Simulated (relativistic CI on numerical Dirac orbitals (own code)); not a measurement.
Computed by Dirac-Coulomb-Breit CI, orbitals from a KLI potential per configuration, QED by a radiative potential, unscaled Slater integrals (own radial code, finite nucleus).

The strongest absorption lines from the ground level of an ion, among the configurations computed and to levels below about 1520 eV (vacuum wavelength in Å, gf): 9.2589 (0.66), 9.5675 (0.028), 9.9174 (0.54), 10.068 (0.21), 10.573 (0.00037), 10.743 (0.00013), 11.213 (7e-06), 11.761 (1e-05).

Task: Which ion is it?
A. Og58+
B. Nh53+
C. Og60+
D. Hs48+

Result: A. Og58+ has 60 electrons and the ground level 4d10 4f14 1S_0; the strongest line goes to 4d9 4f14 5p 3D°_1. The pattern of lines fixes the number of electrons, and along that sequence the line energies rise steadily with the charge (about as its square where n changes within one kind of shell, about linearly where n is kept but much faster in heavy ions where fine structure, which grows about as Z⁴, sets the gap, and irregularly where shells cross), which fixes Z. Configurations outside the model, such as inner-shell arrays, can give stronger lines. At this charge energies of transitions that change n are usually good to better than 1 %, and those within a shell (Δn = 0) to a few per cent.

LS names give the leading component of a level, which can be under half, so a name can repeat, a term be missing and a line seem to break the LS rules.

The run behind this needed 2.1 s on one thread (processor not recorded).
